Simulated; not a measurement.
All-electron atom: Ac2+ in [Rn] 7s1. Calculated with a radial shooting solver on a logarithmic mesh with Libxc functionals: scalar-relativistic Kohn-Sham, r2SCAN, spin-polarised, spherical densities, finite nucleus; open shells are filled with parallel spins first (spin-orbit coupling, left out, can overturn this in heavy ions); meta-GGA in the generalised Kohn-Sham scheme; Fermi nuclear charge, rms radius 5.6697 fm; hard spherical wall at 4 bohr.

Radial electron density D(r) = 4 pi r^2 rho(r):

| r (bohr) | D(r) (e/bohr) | spin D(r) |
|---|---|---|
| 0.0009901 | 18.32 | 0.00179 |
| 0.001321 | 26.79 | 0.00258 |
| 0.001747 | 38.00 | 0.00359 |
| 0.002312 | 52.54 | 0.00482 |
| 0.003059 | 70.26 | 0.00617 |
| 0.004047 | 89.97 | 0.00737 |
| 0.005355 | 108.9 | 0.00794 |
| 0.007142 | 123.0 | 0.00721 |
| 0.00945 | 127.2 | 0.00480 |
| 0.0125 | 121.4 | 0.00130 |
| 0.01654 | 113.0 | -0.000826 |
| 0.02189 | 116.4 | 0.00207 |
| 0.02896 | 140.0 | 0.0106 |
| 0.03863 | 168.6 | 0.0164 |
| 0.05111 | 168.3 | 0.00797 |
| 0.06763 | 142.7 | -0.00250 |
| 0.08948 | 141.5 | 0.0140 |
| 0.1184 | 164.8 | 0.0301 |
| 0.1567 | 141.8 | 0.00262 |
| 0.2089 | 99.39 | 0.0229 |
| 0.2765 | 112.6 | 0.0530 |
| 0.3658 | 104.3 | -0.00624 |
| 0.484 | 56.48 | 0.0922 |
| 0.6404 | 36.86 | 0.0856 |
| 0.8541 | 28.53 | -0.0113 |
| 1.13 | 15.63 | 0.297 |
| 1.495 | 9.194 | 0.143 |
| 1.978 | 5.634 | 0.00837 |
| 2.618 | 2.690 | 0.722 |
| 3.464 | 0.4827 | 0.299 |

D(r) has 4 maxima, at r = 0.00915, 0.0443, 0.123, 0.309 bohr, and minima at 0.0182, 0.0787, 0.219 bohr, inside which lie 1.85, 10.92, 30.01 electrons.

The calculation behind this took 0.34 s of wall time on one thread (processor not recorded).
